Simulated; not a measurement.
Results of a calculation; reference values are marked as such.
Ionisation ladder of astatine, from At LXVII to At LXXX. Each ion is in the ground configuration listed by NIST, and IE = E(next ion) - E(this ion). Level of theory: non-relativistic Kohn-Sham, TPSS, spin-polarised, spherical densities, point nucleus; open shells are filled with parallel spins first (spin-orbit coupling, left out, can overturn this in heavy ions); meta-GGA in the generalised Kohn-Sham scheme; relativity is left out, which matters for an element this heavy (a radial shooting solver on a logarithmic mesh with Libxc functionals).

species     configuration  IE, Delta-SCF (eV)  -e(HOMO) (eV)     HOMO  <r> HOMO (bohr)  IE, NIST (eV)    kind  error (eV)
At LXVII         [Ar] 3d1              7431.9         7352.6    3d up            0.142           7570  theory      -138.1
At LXVIII            [Ar]              7868.6         7801.1       3p            0.165           8030  theory      -161.4
At LXIX      [Ne] 3s2 3p5              8002.5         7935.8  3p down            0.164           8180  theory      -177.5
At LXX       [Ne] 3s2 3p4              8133.6         8068.7  3p down            0.163           8330  theory      -196.4
At LXXI      [Ne] 3s2 3p3              8311.5         8242.8    3p up            0.163           8480  theory      -168.5
At LXXII     [Ne] 3s2 3p2              8447.9         8380.0    3p up            0.162           9330  theory      -882.1
At LXXIII    [Ne] 3s2 3p1              8581.4         8515.4    3p up            0.161           9500  theory      -918.6
At LXXIV         [Ne] 3s2              8859.1         8803.5       3s            0.171           9830  theory      -970.9
At LXXV          [Ne] 3s1              9000.8         8945.0    3s up            0.171           9990  theory      -989.2
At LXXVI             [Ne]               20909          20728       2p           0.0620          21210  theory      -301.3
At LXXVII    [He] 2s2 2p5               21268          21089  2p down           0.0617          21600  theory      -332.4
At LXXVIII   [He] 2s2 2p4               21616          21445  2p down           0.0614          22030  theory      -413.6
At LXXIX     [He] 2s2 2p3               22101          21916    2p up           0.0610          22420  theory      -318.6
At LXXX      [He] 2s2 2p2               22469          22286    2p up           0.0608          25580  theory     -3111.3

Reference values: NIST Atomic Spectra Database (exp. = measured, semi-emp. = semi-empirical, theory = theoretical value adopted there). The ionisation energy per charge of the ion left behind rises most, in proportion, at At LXXVI ([Ne]), from 120.01 to 275.11 eV. Relativity is left out here, which matters for elements this heavy. Open shells are spherical and high-spin; term and fine-structure splittings are not resolved.

Time and hardware: 15 timed runs behind this took 0.05 to 0.1 s of wall time each (median 0.07 s), on one thread (processor not recorded).
